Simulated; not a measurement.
Reactions of CH₃AlOS, SMILES `[AlH2][O]C=S`.

Computed with an electronic-structure code on PBE0-D4/def2-TZVP structures; ΔE is electronic, products minus reactants. CCSD(T)/CBS adds triple-zeta CCSD(T) − MP2 to the extrapolated MP2 energy (def2 sets, frozen cores). This one scheme is used for every species, atoms too. Double bonds are as drawn, so ΔE can hold a change between cis and trans. DFT in def2-TZVPP. No spin–orbit coupling; open shells (•) take unrestricted orbitals. Spin–orbit coupling would lower the free atoms: a little for Al, C, O, S. Bonds to Ga, Ge, Se are less sure, by a few kJ/mol each and by 10 to 20 or more in all where they break to atoms, as the def2 sets lack core-valence functions. Scalar relativity is left out up to krypton. One conformer a species, not always the lowest.

```json
{"reaction": "`[AlH2][O]C=S` → `C1[O][AlH][S]1`", "r2SCAN-D4 (kJ/mol)": "-126", "PBE0-D4 (kJ/mol)": "-133", "PBE-D4 (kJ/mol)": "-122"}
{"reaction": "`[AlH2][O]C=S` + `[OH][GaH2]` → `[OH][GaH][CH]=S` + `[OH][AlH2]`", "r2SCAN-D4 (kJ/mol)": "-4", "PBE0-D4 (kJ/mol)": "-8", "PBE-D4 (kJ/mol)": "-5"}
{"reaction": "`[AlH2][O]C=S` + `CC#COC` → `C[O][AlH2]` + `CC#COC=S`", "r2SCAN-D4 (kJ/mol)": "23", "PBE0-D4 (kJ/mol)": "26", "PBE-D4 (kJ/mol)": "21"}
{"reaction": "`[AlH2][O]C=S` + `C[SiH2]N` → `C[SiH2][NH][AlH2]` + `OC=S`", "r2SCAN-D4 (kJ/mol)": "25", "PBE0-D4 (kJ/mol)": "25", "PBE-D4 (kJ/mol)": "22"}
{"reaction": "`[AlH2][O]C=S` + `F/C=C\\S` → `F/C=C/[S][AlH2]` + `OC=S`", "r2SCAN-D4 (kJ/mol)": "25", "PBE0-D4 (kJ/mol)": "20", "PBE-D4 (kJ/mol)": "19"}
{"reaction": "`[AlH2][O]C=S` + `N[SiH2][GeH3]` → `[AlH2][NH][SiH2][GeH3]` + `OC=S`", "r2SCAN-D4 (kJ/mol)": "26", "PBE0-D4 (kJ/mol)": "25", "PBE-D4 (kJ/mol)": "22"}
{"reaction": "`[AlH2][O]C=S` → Al• + C• + 3 H• + O• + S•", "r2SCAN-D4 (kJ/mol)": "2411", "PBE0-D4 (kJ/mol)": "2381", "PBE-D4 (kJ/mol)": "2451"}
{"reaction": "`[AlH2][O]C=S` + `C[SeH]` → `C[Se][AlH2]` + `OC=S`", "r2SCAN-D4 (kJ/mol)": "11", "PBE0-D4 (kJ/mol)": "5", "PBE-D4 (kJ/mol)": "3"}
{"reaction": "`[AlH2][O]C=S` + `B[SiH2]BO` → `B[SiH2][B](O)[AlH2]` + `OC=S`", "r2SCAN-D4 (kJ/mol)": "162", "PBE0-D4 (kJ/mol)": "157", "PBE-D4 (kJ/mol)": "140"}
{"reaction": "`[AlH2][O]C=S` + H₂S → `S=CS` + `[OH][AlH2]`", "r2SCAN-D4 (kJ/mol)": "-21", "PBE0-D4 (kJ/mol)": "-19", "PBE-D4 (kJ/mol)": "-24"}
```

(1) Give the CCSD(T)/CBS values in the same order. (Best estimate.)

Largest T1 diagnostic: 0.020, for `B[SiH2][B](O)[AlH2]`.

Answers

(1) The program gave: -125, -29, 25, 28, 34, 28, 2396, 14, 184, -21 kJ/mol.

Wall-clock times of runs on species here (3 to 12 atoms): PBE-D4/def2-TZVPP single point (21 runs), 0.2 to 3.5 s each on 2 to 4 threads; PBE0-D4/def2-TZVPP single point (21 runs), 0.25 to 4 s each on 2 to 4 threads; r2SCAN-D4/def2-TZVPP single point (21 runs), 0.45 to 6.5 s each on 2 to 4 threads; PBE0-D4/def2-TZVP relaxation (21 runs), 0.6 to 59 s each on 2 to 4 threads; CCSD(T)/def2-TZVPP single point (21 runs), 0.3 s to 2.7 min each on 2 to 4 threads, plus one NVIDIA H100 GPU for one of the runs; PBE0-D4/def2-TZVP vibrational analysis (16 runs), 2.9 s to 3.2 min each on 2 to 4 threads. They ran on various AMD EPYC, Arm Neoverse and Intel Xeon processors (where recorded). Some hosts and some GPUs were shared with other jobs. The program was a development build.
